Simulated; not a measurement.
A set of 12 reactions (group exchange), with CCSD(T)/CBS values in kJ/mol:

| reaction | ΔE |
| --- | --- |
| `N#CBCl` + `CCCC` → `CCC(C)C#N` + `BCl` | 40.0 |
| `NC1=N[SiH]1S` + SiH₄ → `NC1=N[SiH]1[SiH3]` + H₂S | 63.6 |
| `SB[SiH2][SeH]` + `C[SiH3]` → `C[SiH2]BS` + `[SiH3][SeH]` | 5.6 |
| `C[Si@H](O)[Si@H](O)F` + `C=C` → `C=C[Si@@H](O)[Si@@H](O)F` + CH₄ | -6.3 |
| `C[NH][GaH][SH]` + `CC(F)S` → `[SH][GaH][SH]` + `CNC(C)F` | -76.1 |
| `C[SiH2]CF` + `O=C[O][SnH3]` → `FC[SiH2][SnH3]` + `COC=O` | 106.3 |
| `BO[SiH2][GeH2][F]` + `CC[SiH2]C` → `BC[SiH2]CC` + `O[SiH2][GeH2][F]` | 112.5 |
| `O/C=C/[SiH2]Cl` + BH₃ → `B[SiH2]/C=C/O` + HCl | 125.5 |
| `CC[Te]B(O)O` + SiH₄ → `CC[Te][SiH3]` + `OBO` | -20.6 |
| `[CH3][GeH2][CH2][AlH2]` + `BC` → `C[BH][GeH2][CH3]` + `[CH3][AlH2]` | 7.9 |
| `BC=S` + `CNCCN` → `BNCCN` + `CC=S` | -183.9 |
| `C/N=C\[Se]C` + `C[O][Zr]([NH2])([OH])[F]` → `C[O][Zr]([OH])([F])[Se]C` + `C/N=C\N` | -37.9 |

Isolated molecules relaxed with PBE0-D4/def2-TZVP; ΔE leaves out vibrations. CCSD(T)/CBS is the MP2 limit (def2-TZVPP, def2-QZVPP) plus CCSD(T) − MP2 in def2-TZVPP, frozen cores. This one scheme is used for every species. Double bonds are as drawn, so ΔE can hold a change between cis and trans. Functionals use def2-TZVPP. B3LYP here is the variant with VWN-RPA as its local correlation; programs differ in this. Elements past krypton have def2 core potentials. For Ga, Ge, Se, Sn, Te, Zr outer-core shells are correlated without core-valence functions, which leaves a few kJ/mol of doubt a bond. Scalar relativity is left out up to krypton. One conformer a species, not always the lowest. Close contacts that the SMILES don't draw, and that count in the energies: S···B 2.17 Å in `BC=S`.

Problem. Give the mean, mean absolute and largest difference (level minus CCSD(T)/CBS, kJ/mol) for: PBE-D4, r2SCAN-D4, PBE0-D4, B2PLYP, PBE, B3LYP, HF/def2-TZVPP, MP2/def2-TZVPP, SCS-MP2/def2-TZVPP, HF/def2-QZVPP, MP2/def2-QZVPP, SCS-MP2/def2-QZVPP, HF/CBS(def2), MP2/CBS(def2). (Estimate.)

Solution. The program gave:
```
             level  mean  mean absolute  largest
            PBE-D4  -5.8            9.3    -44.4
         r2SCAN-D4  -2.7            5.2    -24.5
           PBE0-D4  -5.8            7.2    -28.8
            B2PLYP   0.3            3.4      7.9
               PBE  -5.7            9.5    -42.1
             B3LYP  -1.0            5.7    -11.6
     HF/def2-TZVPP   3.4           17.1     84.6
    MP2/def2-TZVPP   0.7            3.2     -8.2
SCS-MP2/def2-TZVPP   2.4            3.3     11.4
     HF/def2-QZVPP   3.8           17.0     85.8
    MP2/def2-QZVPP   1.0            2.9      8.2
SCS-MP2/def2-QZVPP   2.7            3.9     14.6
      HF/CBS(def2)   3.8           17.0     85.9
     MP2/CBS(def2)   1.0            3.1      8.7
```

The largest T1 diagnostic in the set is 0.021, for `BC=S` (customary mark 0.02).

CCSD(T)/CBS is a level of theory with its own doubt, and the functionals carry their triple-zeta basis error, so these figures describe this set and don't rank the functionals.

Wall-clock times of runs on species here (2 to 16 atoms): PBE-D4/def2-TZVPP single point (47 runs), 0.2 to 21 s each on 2 to 4 threads, plus one NVIDIA H100 GPU for 5 of the runs; PBE0-D4/def2-TZVPP single point (47 runs), 0.2 to 16 s each on 2 to 4 threads, plus one NVIDIA H100 GPU for 5 of the runs; CCSD(T)/def2-QZVPP single point (12 runs), 0.95 s to 6.2 min each on 2 threads, plus one NVIDIA H100 GPU for 4 of the runs; MP2/def2-QZVPP single point (34 runs), 3.5 to 49 s each on 2 to 4 threads, plus one NVIDIA H100 GPU for 7 of the runs; CCSD(T)/def2-TZVPP single point (47 runs), 0.25 s to 21 min each on 2 to 4 threads, plus one NVIDIA H100 GPU for 8 of the runs; PBE0-D4/def2-TZVP vibrational analysis (31 runs), 1.5 s to 5.2 min each on 2 to 4 threads, plus one NVIDIA H100 GPU for 3 of the runs. They ran on various AMD EPYC, Arm Neoverse and Intel Xeon processors (where recorded). Some hosts and some GPUs were shared, and the program was a development build.
